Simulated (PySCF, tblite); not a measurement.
Isomers of C3H11ClSi3, one GFN2-xTB conformer each. Single-point energies are computed at PBE0/pcSseg-1 (PySCF, gas phase, no added dispersion term), electronic only.

Problem. Rank them by PBE0/pcSseg-1 energy, lowest first (kJ/mol).
A. `[SiH3:1][CH2:2][C@@H:3]1[CH2:4][Si@@H:5]([Cl:6])[SiH2:7]1` with Si1–C2–C3–C4 -174°, C2–C3–C4–Si5 -140°, C3–C4–Si5–Cl6 -105°, C4–Si5–Si7–C3 -9°, C2–C3–Si7–Si5 135°
B. `[SiH3:1][C@@H:2]1[CH2:3][CH2:4][Si@@H:5]1[SiH2:6][Cl:7]` with C4–Si5–Si6–Cl7 174°, Si1–C2–C3–C4 -109°, C2–C3–C4–Si5 -13°, C3–C4–Si5–Si6 129°, Si1–C2–Si5–C4 107°
C. `[CH2:1]=[CH:2][CH2:3][Si@H:4]([SiH3:5])[SiH2:6][Cl:7]` with C1–C2–C3–Si4 -105°, C2–C3–Si4–Si5 -60°, C3–Si4–Si6–Cl7 162°
D. `[SiH3:1]/[CH:2]=[C:3](/[Cl:4])[SiH2:5][CH2:6][SiH3:7]` with C2–C3–Si5–C6 105°, C3–Si5–C6–Si7 -62°
E. `[SiH3:1][CH2:2][C@@H:3]1[CH2:4][Si@H:5]([Cl:6])[SiH2:7]1` with Si1–C2–C3–C4 -173°, C2–C3–C4–Si5 -144°, C3–C4–Si5–Cl6 135°, C4–Si5–Si7–C3 -11°, C2–C3–Si7–Si5 137°

Solution. E (0.0), A (2.1), B (8.9), C (23.4), D (142.8).

As drawn, the lowest has a four-membered ring and an Si–Si bond, which the highest lacks; the highest has a C=C bond outside aromatic rings, which the lowest lacks. Neighbours about 10 kJ/mol apart or less ([SiH3]C[C@@H]1C[Si@H](Cl)[SiH2]1 and [SiH3]C[C@@H]1C[Si@@H](Cl)[SiH2]1; [SiH3]C[C@@H]1C[Si@@H](Cl)[SiH2]1 and [SiH3][C@@H]1CC[Si@@H]1[SiH2]Cl) can change places with a better method, another conformer or zero-point energy. [SiH3]C[C@@H]1C[Si@H](Cl)[SiH2]1 and [SiH3]C[C@@H]1C[Si@@H](Cl)[SiH2]1 are stereoisomers, 2.1 kJ/mol apart in the conformers taken. GFN2-xTB itself gives, in the same order: 9.9, 11.4, 0.0, 50.1, 123.8. GFN2-xTB puts [SiH3][C@@H]1CC[Si@@H]1[SiH2]Cl lowest instead; measured from each level's own lowest isomer, the values differ by up to 26.7 kJ/mol (C=CC[Si@H]([SiH3])[SiH2]Cl: 50.1 against 23.4).

Problem. Which frontier levels, dipoles and rotational constants go with these structures?

Solution. 
| SMILES | HOMO (eV, PBE0/pcSseg-1) | LUMO (eV) | dipole (D) | A, B, C (MHz) |
| --- | --- | --- | --- | --- |
| [SiH3]C[C@@H]1C[Si@H](Cl)[SiH2]1 | -7.71 | -0.59 | 1.46 | 3172, 499.9, 474.0 |
| [SiH3]C[C@@H]1C[Si@@H](Cl)[SiH2]1 | -7.69 | -0.64 | 1.62 | 3085, 506.7, 483.9 |
| [SiH3][C@@H]1CC[Si@@H]1[SiH2]Cl | -7.82 | -0.90 | 2.07 | 1835, 673.0, 556.6 |
| C=CC[Si@H]([SiH3])[SiH2]Cl | -7.25 | -0.94 | 1.94 | 1826, 586.2, 468.8 |
| [SiH3]/C=C(/Cl)[SiH2]C[SiH3] | -7.63 | -1.22 | 1.05 | 1061, 915.4, 617.1 |

Problem. What happens when harmonic zero-point energies from GFN2-xTB frequencies are added?

Solution. 
```tsv
SMILES	ZPE (kJ/mol)	electronic (kJ/mol)	with ZPE (kJ/mol)
[SiH3]C[C@@H]1C[Si@H](Cl)[SiH2]1	319.5	0.0	0.0
[SiH3]C[C@@H]1C[Si@@H](Cl)[SiH2]1	319.3	2.1	1.9
[SiH3][C@@H]1CC[Si@@H]1[SiH2]Cl	319.8	8.9	9.3
C=CC[Si@H]([SiH3])[SiH2]Cl	312.4	23.4	16.4
[SiH3]/C=C(/Cl)[SiH2]C[SiH3]	297.4	142.8	120.7
```

The zero-point energies span 22.4 kJ/mol. The order is unchanged.

Wall time of the runs with 18 atoms in the input: PBE0/pcSseg-1 NMR shielding in PySCF (5 runs), 36 to 82 s each. They ran on one thread of Arm Neoverse N1 or Arm Neoverse V1. The hosts were shared, so the times are rough.
